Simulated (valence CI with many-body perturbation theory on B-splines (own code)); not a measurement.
Results of a calculation; reference values are marked as such.
Energy levels of No⁵¹⁺

Level of theory: valence CI with perturbative core correlation (CI+MBPT): five valence electrons over a frozen Dirac-Fock core [Kr] 4d10, a basis of 7 s, 7 p, 7 d, 7 f, 4 g, 2 h functions for each j, with the one-electron correlation potential Σ1 (screened to all orders), the two-electron term Σ2, the three-electron term Σ3, Breit, model QED; selected single and double excitations, second order for the rest, scaled by the run's own slope (own B-spline code, finite nucleus).

No measured spectrum was set against this ion. As an estimate, large intervals hold to a few tenths of a per cent, small ones and those within an open d or f shell to about a per cent. Among the levels kept, up to 510 cm⁻¹ of a level comes from second order outside the variational space, and about a tenth of that is noise between levels of different J, which matters for small intervals. Only levels of the ground parity were solved; by the run's estimate the other parity begins above the list, which can be wrong where configurations are misplaced.

Levels 46 to 50 of 50, with energies above the lowest level, (4f5/2^5) J=5/2. "Leading %" is the weight of the configuration and term that name the level; weights of strongly mixed levels are sums over their largest components and can fall short. In the jj column 3d3/2^4 stands for four electrons in 3d with j = 3/2.

| No. | Configuration | Term | J | E (cm⁻¹) | Leading % | Leading jj | g | Second component |
| --- | --- | --- | --- | --- | --- | --- | --- | --- |
| 46 | 4f⁵ | ²H° | 11/2 | 497270 | 36 | 4f5/2^3 4f7/2^2 (94 %) | 1.061 | 25 % 4f⁵ ⁴H° |
| 47 | 4f⁵ | ²G° | 9/2 | 498400 | 26 | 4f5/2^3 4f7/2^2 (89 %) | 1.034 | 23 % 4f⁵ ⁴F° |
| 48 | 4f⁵ | ²D° | 5/2 | 501140 | 36 | 4f5/2^3 4f7/2^2 (96 %) | 1.201 | 28 % 4f⁵ ⁴F° |
| 49 | 4f⁵ | ⁴G° | 7/2 | 501770 | 28 | 4f5/2^3 4f7/2^2 (90 %) | 1.117 | 23 % 4f⁵ ²F° |
| 50 | 4f⁵ | ²I° | 13/2 | 504250 | 30 | 4f5/2^3 4f7/2^2 (94 %) | 1.044 | 23 % 4f⁵ ²K° |

Run time: the calculation behind this took 7 min (wall time) on one thread of Intel Xeon at 2.3 GHz. The host was shared with other jobs, which can slow a run.
